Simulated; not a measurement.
`C[SiH]1CO1` + GeH₄ → `[GeH3][SiH]1CO1` + CH₄  (formal exchange of groups at the Si–C bond)

Computed with an electronic-structure code on PBE0-D4/def2-TZVP structures; ΔE is electronic, products minus reactants. CCSD(T)/CBS is the MP2 limit (def2-TZVPP, def2-QZVPP) plus CCSD(T) − MP2 in def2-TZVPP, frozen cores. This one scheme is used for every species. DFT in def2-TZVPP. For Ge outer-core shells are correlated without core-valence functions, which leaves a few kJ/mol of doubt a bond. Scalar relativity is left out up to krypton.

```tsv
level	ΔE (eV)
ωB97X-V	-0.12
ωB97M-V	-0.10
B2PLYP	-0.14
PBE0	-0.19
HF/def2-TZVPP	-0.03
SCS-MP2/def2-TZVPP	-0.11
CCSD/def2-TZVPP	-0.13
MP2/CBS(def2)	-0.14
```

Task: What does CCSD(T)/CBS give? (Estimate.)

Result: The calculation gave: -0.16 eV. The listed levels differ from it by 0.04, 0.06, 0.02, -0.03, 0.13, 0.05, 0.03, 0.02 eV.

Largest T1 diagnostic among the species: 0.014.

From PBE to PBE0 (25 % exact exchange), in def2-TZVPP and without D4, ΔE moves by +0.05 eV. In def2-TZVPP, CCSD(T) changes the Hartree–Fock value by −0.11 eV (the triples alone add −0.02 eV) and MP2 changes it by −0.09 eV.

CCSD(T)/CBS has its own doubt, a few kJ/mol and more with outer-core shells, so smaller differences from it don't rank the levels.

Wall times of runs on species here (5 to 10 atoms): PBE0-D4/def2-TZVPP single point (4 runs), 0.25 to 3.1 s each; CCSD(T)/def2-TZVPP single point (4 runs), 0.55 s to 1.7 min each. They ran on 2 to 4 threads of Arm Neoverse V2 or Intel Xeon at 2.6 GHz (where recorded). Some hosts were shared, so the times are rough. The program was a development build.
